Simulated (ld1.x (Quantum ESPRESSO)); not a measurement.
# An odd input for ld1.x (Quantum ESPRESSO) 7.5 (lanthanum)

Command:

```bash
ld1.x < La.in > La.out
```

Input:

```
&input
   title='La', zed=57., rel=1, dft='PBE', iswitch=3,
   config='[Xe] 4f0 5d1 6s2 6p0',
   nld=4, rlderiv=3.10, eminld=-10.0, emaxld=5.0, deld=0.04
 /
 &inputp
   pseudotype=3, lpaw=.true., tm=.true., lloc=-1, rcloc=2.20,
   nlcc=.false.,
   which_augfun='BG', rmatch_augfun=1.05,
   file_pseudopw='La.UPF', file_wfcaegen='ae.wfc', file_wfcncgen='nc.wfc', file_beta='beta', file_chi='chi', file_wfcusgen='us.wfc'
 /
8
5S  1  0   2.00   0.00  2.00  2.20  0.0
6S  2  0   2.00   0.00  2.00  2.20  0.0
5P  2  1   6.00   0.00  2.70  2.85  0.0
6P  3  1   0.00   0.00  2.70  2.85  0.0
4D  3  2  10.00   0.00  1.00  1.20  0.0
5D  4  2   1.00   0.00  1.00  1.20  0.0
4F  4  3   0.00   0.00  1.50  1.30  0.0
4F  4  3   0.00   0.10  1.30  1.50  0.0
 &test
   configts(1)='4d10 4f0 5s2 5p6 5d1 6s2 6p0'
 /
```

Output:

```
Program LD1 v.7.5

 %%%%%%%%%%%%%%%%%%%%%%%%%%%%%%%%%%%%%%%%%%%%%%%%%%%%%%%%%%%%%%%%%%%%%%%%%%%%%%
     Error in routine read_psconfig (1):
     rcut or rcutus is wrong
 %%%%%%%%%%%%%%%%%%%%%%%%%%%%%%%%%%%%%%%%%%%%%%%%%%%%%%%%%%%%%%%%%%%%%%%%%%%%%%

     stopping ...
```

Question: This input was made by a single change from one that runs to its end. What was changed?

Answer: The change: rcut and rcutus of 4F swapped. The program refuses the input: "read_psconfig: rcut or rcutus is wrong".
